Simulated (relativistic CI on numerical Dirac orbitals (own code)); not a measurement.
Radial Dirac CI calculation of Pu²⁺.

Command:

```sh
python run_levels.py task.json out
```

Input:

```
atom Pu  Z=94  charge=2  electrons=92
nucleus A=244  rms_radius_fm=5.8948
hamiltonian dirac-coulomb  breit=on  qed=on  c_scale=1
orbitals kli  potential=per-configuration
slater_scale 1
correlation none
mixing on
grid step=0.0125 r_max=86.5
scf mixing=0.4 start=previous max_iterations=150 tolerance=2e-08 node_fill=0.05
configurations
  [Rn] 5f6
end
```

Output:

```
SCF 1: [Rn] 5f6
 iter      energy (Ha)   residual   last orbital (Ha)
    1    -29640.926489   1.76e+00     -0.86209
    2    -29653.825744   5.91e-01     -1.89274
    3    -29655.020256   2.62e-01     -1.66518
    4    -29655.195863   1.19e-01     -1.53099
    5    -29655.229473   1.32e-02     -1.42979
    6    -29655.227963   2.12e-03     -1.42301
    7    -29655.228303   3.62e-04     -1.42045
    8    -29655.228305   6.13e-05     -1.42072
    9    -29655.228342   6.26e-05     -1.42067
   10    -29655.228333   9.60e-06     -1.42061
   11    -29655.228334   1.07e-06     -1.42062
   12    -29655.228334   4.35e-08     -1.42062
   13    -29655.228334   2.91e-09     -1.42062
orbital energies (Ha): 5p3/2 -8.2424  5d3/2 -4.7346  5d5/2 -4.3961  6s -2.4726  6p1/2 -1.7837  6p3/2 -1.4206  5f5/2 -0.7681  5f7/2 -0.7313
configuration averages (Ha): Dirac-Coulomb, Breit, QED
  5f6                         -29655.228334   40.656739   28.741164
levels: no., configuration, term, J, E (cm-1), weight
   1 5f6                    7F   0                0.0  0.69
   2 5f6                    7F   1             1267.3  0.79
   3 5f6                    7F   2             2880.0  0.87
   4 5f6                    7F   3             4548.1  0.91
   5 5f6                    7F   4             6173.1  0.92
   6 5f6                    7F   5             7702.5  0.90
   7 5f6                    7F   6             9061.2  0.83
   8 5f6                    5D   0            11842.4  0.38
   9 5f6                    5D   1            15363.8  0.64
  10 5f6                    5L   6            18978.7  0.59
  11 5f6                    5D   2            19149.7  0.80
  12 5f6                    5L   7            21671.6  0.78
  13 5f6                    5G   2            21923.7  0.69
  14 5f6                    5G   3            22403.4  0.47
lowest total energy -29586.081974 Ha
end: converged
```

Against the reference input this run has: start potential previous. The reference run ends at -29586.081974 Ha with Breit and QED terms. The change (start potential previous) leaves the energy and the levels as they were.

With so few configurations and no correlation, terms lie too far apart (by 10 to 50 % or more near neutrality), their order can be wrong, and levels of other configurations are missing. Terms and fine structure of an open d or f shell near neutrality can be off by tens of per cent either way.

Run time about 0.24 s of CPU on one thread of Neoverse-V1 (shared host).
